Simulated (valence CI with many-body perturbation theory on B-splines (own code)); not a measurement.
E1 transitions of Db74+

Method: configuration interaction combined with many-body perturbation theory (CI+MBPT): three valence electrons over a frozen Dirac-Fock core [Ar] 3d10, a basis of 11 s, 11 p, 10 d, 8 f, 5 g, 2 h functions for each j, with the one-electron correlation potential Σ1, the two-electron term Σ2, the three-electron term Σ3, Breit, model QED; selected CI, second order for the rest, scaled by the run's own slope (own B-spline code, finite nucleus).

The last digits are not significant, and no measured levels were compared; by estimate large intervals hold to a few tenths of a per cent, small ones and those within an open d or f shell to about a per cent.

Lines 151 to 200 of 568 in falling wavelength, among levels below 2658.0 eV, chosen from the strongest by gf and those to the six lowest levels. Wavelengths and rates use the calculated energies. Electric multipoles are in the length gauge with retardation, E1 and E2 with the static RPA response of the core. Weak lines are less certain than strong ones. Lines between different terms over intervals too small for the method are left out, as are lines whose strength nearly cancels. The highest levels of a list are the least certain.

Levels are named by their leading jj configuration (3d3/2^4 stands for four electrons in 3d with j = 3/2), which in mixed levels can hold well under half, so a name can repeat and another be missing. Letters in brackets count levels of one name in rising energy.

| λ vac (Å) | Upper | Lower | A (s⁻¹) | S (a.u.) |
| --- | --- | --- | --- | --- |
| 31.63 | (4p1/2 4d3/2 4d5/2) J=7/2 [a] | (4p1/2 4p3/2 4d3/2) J=5/2 [a] | 4.05e+11 | 5.06e-02 |
| 31.63 | (4s 4p1/2 4d5/2) J=3/2 | (4s 4p1/2 4p3/2) J=1/2 | 1.18e+12 | 7.37e-02 |
| 31.62 | (4s 4d5/2 4f7/2) J=5/2 [b] | (4s 4p3/2 4f7/2) J=5/2 [b] | 5.32e+11 | 4.98e-02 |
| 31.61 | (4s 4d5/2 4f7/2) J=13/2 | (4s 4p3/2 4f7/2) J=11/2 | 1.45e+12 | 3.17e-01 |
| 31.59 | (4s 4p1/2 4d5/2) J=5/2 [b] | (4s 4p1/2 4p3/2) J=3/2 [b] | 1.15e+12 | 1.08e-01 |
| 31.50 | (4s 4d5/2 4f5/2) J=1/2 [b] | (4s 4p3/2 4f5/2) J=3/2 [b] | 1.71e+12 | 5.28e-02 |
| 31.45 | (4s 4d5/2 4f5/2) J=3/2 [b] | (4s 4p3/2 4f5/2) J=5/2 [b] | 5.82e+11 | 3.57e-02 |
| 31.44 | (4s 4d5/2^2) J=3/2 | (4s 4p3/2 4d5/2) J=1/2 | 9.58e+11 | 5.88e-02 |
| 31.40 | (4s 4d5/2 4f7/2) J=7/2 [a] | (4s 4p3/2 4f7/2) J=5/2 [a] | 6.82e+11 | 8.33e-02 |
| 31.40 | (4s 4d5/2 4f7/2) J=3/2 [a] | (4s 4p3/2 4f7/2) J=3/2 | 1.17e+12 | 7.13e-02 |
| 31.40 | (4s 4d3/2 4d5/2) J=5/2 [a] | (4s 4p3/2 4d3/2) J=5/2 [a] | 4.98e+11 | 4.57e-02 |
| 31.39 | (4s 4d5/2 4f5/2) J=9/2 [a] | (4s 4p3/2 4f5/2) J=7/2 | 1.66e+12 | 2.53e-01 |
| 31.39 | (4s 4p1/2 4d5/2) J=3/2 | (4s 4p1/2 4p3/2) J=3/2 [b] | 3.46e+11 | 2.11e-02 |
| 31.38 | (4p1/2 4d3/2 4d5/2) J=5/2 [a] | (4p1/2 4p3/2 4d3/2) J=5/2 [a] | 6.58e+11 | 6.02e-02 |
| 31.35 | (4s 4d3/2 4f5/2) J=5/2 [a] | (4s 4d3/2^2) J=5/2 | 2.52e+11 | 2.30e-02 |
| 31.35 | (4s 4d5/2^2) J=1/2 | (4s 4p3/2 4d5/2) J=3/2 [b] | 1.87e+12 | 5.70e-02 |
| 31.35 | (4s 4d3/2 4d5/2) J=3/2 [b] | (4s 4p3/2 4d3/2) J=3/2 [b] | 9.95e+11 | 6.05e-02 |
| 31.34 | (4s 4d5/2^2) J=9/2 | (4s 4p3/2 4d5/2) J=7/2 [a] | 1.74e+12 | 2.65e-01 |
| 31.31 | (4p1/2 4d3/2 4d5/2) J=3/2 [a] | (4p1/2 4p3/2 4d3/2) J=3/2 [a] | 8.47e+11 | 5.13e-02 |
| 31.31 | (4p1/2 4d3/2 4d5/2) J=3/2 [b] | (4p1/2 4p3/2 4d3/2) J=1/2 [b] | 5.52e+11 | 3.34e-02 |
| 31.28 | (4s 4d5/2 4f7/2) J=9/2 [a] | (4s 4p3/2 4f7/2) J=7/2 [a] | 2.14e+11 | 3.23e-02 |
| 31.24 | (4s 4d5/2 4f5/2) J=7/2 [a] | (4s 4p3/2 4f5/2) J=5/2 [a] | 1.59e+12 | 1.92e-01 |
| 31.22 | (4p1/2^2 4d5/2) J=5/2 | (4p1/2^2 4p3/2) J=3/2 | 1.28e+12 | 1.15e-01 |
| 31.21 | (4p1/2 4d5/2^2) J=1/2 | (4p1/2 4p3/2 4d5/2) J=1/2 | 8.24e+11 | 2.47e-02 |
| 31.19 | (4p1/2 4p3/2 4d5/2) J=3/2 [b] | (4p1/2 4p3/2^2) J=1/2 | 1.31e+12 | 7.85e-02 |
| 31.19 | (4p1/2 4d5/2^2) J=1/2 | (4p1/2 4p3/2 4d5/2) J=3/2 [b] | 2.08e+12 | 6.23e-02 |
| 31.17 | (4s 4d5/2 4f5/2) J=9/2 [a] | (4s 4d3/2 4d5/2) J=7/2 [b] | 3.05e+11 | 4.56e-02 |
| 31.17 | (4p1/2 4p3/2 4d5/2) J=1/2 | (4p1/2 4p3/2^2) J=1/2 | 1.64e+12 | 4.92e-02 |
| 31.14 | (4s 4d5/2 4f7/2) J=5/2 [b] | (4s 4p3/2 4f7/2) J=7/2 [c] | 3.11e+11 | 2.78e-02 |
| 31.14 | (4s 4p1/2 4f5/2) J=5/2 [b] | (4s 4p1/2 4d3/2) J=3/2 [b] | 7.42e+11 | 6.64e-02 |
| 31.12 | (4s 4p3/2 4d5/2) J=5/2 [b] | (4s 4p1/2 4f5/2) J=3/2 | 9.09e+11 | 8.12e-02 |
| 31.11 | (4p1/2 4d3/2 4d5/2) J=1/2 | (4p1/2 4p3/2 4d3/2) J=1/2 [a] | 1.27e+12 | 3.77e-02 |
| 31.11 | (4s 4d5/2 4f7/2) J=5/2 [a] | (4s 4p3/2 4f7/2) J=5/2 [a] | 6.30e+11 | 5.62e-02 |
| 31.09 | (4s 4d5/2 4f7/2) J=3/2 [b] | (4s 4p3/2 4f7/2) J=5/2 [b] | 1.23e+12 | 7.30e-02 |
| 31.09 | (4p1/2 4d3/2 4d5/2) J=3/2 [b] | (4p1/2 4p3/2 4d3/2) J=3/2 [b] | 5.13e+11 | 3.04e-02 |
| 31.08 | (4s 4p3/2 4d5/2) J=1/2 | (4s 4p3/2^2) J=1/2 | 1.76e+12 | 5.22e-02 |
| 31.07 | (4s 4p3/2 4d5/2) J=5/2 [a] | (4s 4p3/2^2) J=5/2 | 1.15e+12 | 1.02e-01 |
| 31.01 | (4s 4d5/2 4f5/2) J=5/2 [a] | (4s 4p3/2 4f5/2) J=3/2 [a] | 9.71e+11 | 8.57e-02 |
| 30.97 | (4s 4d5/2 4f7/2) J=9/2 [b] | (4s 4p3/2 4f7/2) J=9/2 [b] | 4.22e+11 | 6.19e-02 |
| 30.91 | (4s 4d5/2 4f7/2) J=9/2 [b] | (4s 4p3/2 4f7/2) J=7/2 [c] | 4.69e+11 | 6.83e-02 |
| 30.91 | (4s 4d5/2^2) J=5/2 | (4s 4p3/2 4d5/2) J=3/2 [a] | 4.44e+11 | 3.88e-02 |
| 30.91 | (4s 4d5/2 4f5/2) J=5/2 [b] | (4s 4d3/2 4d5/2) J=3/2 [b] | 3.87e+11 | 3.38e-02 |
| 30.89 | (4s 4p1/2 4d5/2) J=7/2 | (4s 4p1/2 4p3/2) J=5/2 | 1.33e+12 | 1.55e-01 |
| 30.87 | (4s 4d5/2 4f5/2) J=3/2 [a] | (4s 4p3/2 4f5/2) J=1/2 | 5.36e+11 | 3.11e-02 |
| 30.87 | (4p1/2 4p3/2 4f5/2) J=5/2 [b] | (4p1/2 4p3/2 4d3/2) J=3/2 [b] | 1.65e+12 | 1.44e-01 |
| 30.86 | (4s 4d5/2^2) J=1/2 | (4s 4p3/2 4d5/2) J=1/2 | 1.00e+12 | 2.91e-02 |
| 30.83 | (4p1/2 4p3/2 4f5/2) J=1/2 | (4p1/2 4p3/2 4d3/2) J=1/2 [b] | 8.01e+11 | 2.32e-02 |
| 30.82 | (4s 4d5/2^2) J=7/2 | (4s 4p3/2 4d5/2) J=7/2 [b] | 7.28e+11 | 8.42e-02 |
| 30.80 | (4s 4d5/2 4f5/2) J=7/2 [b] | (4s 4d3/2 4d5/2) J=5/2 [b] | 3.21e+11 | 3.71e-02 |
| 30.79 | (4s^2 4d5/2) J=5/2 | (4s^2 4p3/2) J=3/2 | 1.65e+12 | 1.43e-01 |

Timing: the run behind this took 1.7 min (wall time) on one thread of AMD EPYC 7R43 (Zen 3). The host was shared, so the time is rough.
